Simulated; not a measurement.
What a proton shuttle does

CH₅B ([BH2][CH3]) + NH₃ → BNH₄ ([BH2][NH2]) + CH₄ (links in brackets), a four-centre ligand exchange, has a barrier of 1.908 eV above its start structure and a step energy of -0.430 eV. One H₂O is now added to the ring of the saddle, taking the hydrogen and handing on one of its own. Gas-phase electronic energies, without zero-point energy, by CCSD(T) at an estimated basis limit (MP2 extrapolated from triple and quadruple zeta, plus CCSD(T) − MP2 in triple zeta); the program, def2-TZVPP and QZVPP, frozen cores, on PBE0-D4/def2-TZVP structures. Extrapolation: Hartree–Fock as exp(−7.88 √X), correlation as X^−2.97. Each barrier counts from its own start structure, which holds all the molecules, is reached by relaxing down from the saddle and may not be the deepest complex; no counterpoise correction.

Question: What are the barrier and the step energy with the shuttle? (Judge from chemistry; the value comes from the calculation.)

Answer: The calculation gives: Barrier 2.076 eV, 0.168 eV higher than without; step energy -0.267 eV, both from the start structure. Counted from all the molecules apart, the saddle lies at 0.588 eV with the shuttle and at 0.792 eV without; the start well goes from -1.116 to -1.488 eV. At the saddle the angle at each passing proton is N–H···C 152° without the shuttle, against N–H···O 152° and O–H···C 162° with it. Bringing in the extra molecule costs entropy, which these electronic energies leave out.

No T1 diagnostic of these runs exceeds 0.011.

For scale, one of the runs: CCSD(T)/def2-TZVPP, 264 basis functions (an equivalent command: `dft run in.yaml --threads 4`). The run took 2.4 min on 4 CPU threads (shared host), with 6.8 GiB of host memory at its peak.
